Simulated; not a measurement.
Breaking the Si3–H4 bond in H4MgSi (SMILES [MgH][SiH3]) (multiplicity 1 held, fragments rigid). Energies count from the point at 1.491 Å.
Geometry at that point (charge 0, multiplicity 1):
| atom | x (Å) | y (Å) | z (Å) |
|---|---|---|---|
| Mg | -1.2739 | -0.6992 | -0.1785 |
| H | -2.7546 | -1.5120 | -0.3860 |
| Si | 0.9718 | 0.5334 | 0.1362 |
| H | 1.6131 | 0.2497 | 1.4524 |
| H | 0.8377 | 2.0169 | 0.0636 |
| H | 1.9863 | 0.1688 | -0.8943 |

R- and RO- levels are restricted; in cc, def2 and unpolarised 6-31G sets they are followed outwards from rest. U- levels take the lowest unrestricted solution at each point, which mixes spins at long bonds. Curves can end on different states.

Cores are frozen in the correlated methods.

Run with an electronic-structure code (Gaussian orbitals). Values without a source in brackets are computed.

Task: One of these levels gives 93.17 kcal/mol for the energy at R = 4.772 Å. Which one is it?
(A) U-SCS-MP2/def2-SVP
(B) R-CCSD/def2-SVP
(C) R-HF/def2-SVP
(D) R-MP2/def2-SVP

Result: B, R-CCSD/def2-SVP. The others give 159.67 (R-HF/def2-SVP), 117.02 (R-MP2/def2-SVP), 84.29 (U-SCS-MP2/def2-SVP). With the bond stretched this far, restricted CCSD ends too high, and R-MP2 and R-HF higher still: this is a failure of these methods on a closed-shell reference, and their values are not the bond's true energy.

Doubts at one or more of the structures used: a restricted determinant that unrestricted orbitals would lower (R-HF/def2-SVP, R-MP2/def2-SVP, R-CCSD/def2-SVP); a spin-contaminated determinant (U-SCS-MP2/def2-SVP); other coupled-cluster roots lie near (R-CCSD/def2-SVP); T1 above 0.05 (R-CCSD/def2-SVP).

The program is a quantum-chemistry and plane-wave code.
